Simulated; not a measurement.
## Ligand exchange: C3H8BCl + CHF3S → C3H9BS + CClF3

Species: C3H8BCl `CC(C)BCl`, singlet; CHF3S (trifluoromethanethiol) `FC(F)(F)S`, singlet; C3H9BS `CC(C)BS`, singlet; CClF3 `FC(F)(F)Cl`, singlet. The partners trade Cl for SH: B–Cl and C–SH bonds give way to B–SH and C–Cl.

Shapes, held fixed at every level: PBE0-D4/def2-TZVP. Flexible molecules stand in one conformer, not always the lowest. Programs: an electronic-structure code. The zero-point and thermal change to 298 K, harmonic and unscaled (PBE0-D4/def2-TZVP), is +1.3 kJ/mol.

```json
{"level": "PBE0-D4/def2-TZVPP", "kind": "global hybrid", "ΔH(298 K) (kJ/mol)": "+13.4", "less CCSD(T)/CBS estimate": "-5.0"}
{"level": "wB97M-V/def2-TZVPP", "kind": "range-separated hybrid", "ΔH(298 K) (kJ/mol)": "+19.2", "less CCSD(T)/CBS estimate": "+0.8"}
{"level": "wB97X-V/def2-TZVPP", "kind": "range-separated hybrid", "ΔH(298 K) (kJ/mol)": "+18.8", "less CCSD(T)/CBS estimate": "+0.4"}
{"level": "B2PLYP/def2-TZVPP", "kind": "double hybrid", "ΔH(298 K) (kJ/mol)": "+17.2", "less CCSD(T)/CBS estimate": "-1.2"}
{"level": "CCSD(T)/def2-SVP", "kind": "coupled cluster or CI", "ΔH(298 K) (kJ/mol)": "+13.0", "less CCSD(T)/CBS estimate": "-5.4"}
{"level": "CCSD/def2-SVP", "kind": "coupled cluster or CI", "ΔH(298 K) (kJ/mol)": "+15.1", "less CCSD(T)/CBS estimate": "-3.3"}
{"level": "CCSD(T)/def2-TZVPP", "kind": "coupled cluster or CI", "ΔH(298 K) (kJ/mol)": "+16.0", "less CCSD(T)/CBS estimate": "-2.4"}
{"level": "CCSD(T)/CBS estimate", "kind": "coupled cluster or CI", "ΔH(298 K) (kJ/mol)": "+18.4", "less CCSD(T)/CBS estimate": "0.0"}
```

The highest level, CCSD(T)/CBS estimate, gives ΔH(298 K) = +18.4 kJ/mol; the levels span +13.0 to +19.2. The column of differences is taken from that level and isn't an error. No measured value is set beside it here. The CBS estimate extrapolates MP2 from def2-TZVPP and def2-QZVPP and adds CCSD(T) − MP2 in the triple-zeta set, cores frozen.

Time and hardware: 28 of the runs behind this (inputs of 5 to 14 atoms) took 1 s to 4.4 min of wall time each (median 7 s), on 2 to 4 threads of Arm Neoverse V1 (where recorded). Of these: PBE0-D4/def2-TZVPP single point (4 runs), 1.3 to 3.8 s each; wB97X-V/def2-TZVPP single point (4 runs), 3.2 to 10 s each; wB97M-V/def2-TZVPP single point (4 runs), 4.6 to 15 s each; PBE0-D4/def2-TZVP vibrational analysis (4 runs), 26 s to 3.7 min each. The times give a sense of scale, and aren't a controlled comparison. Some hosts were shared, so the times are rough. The program was a development build.
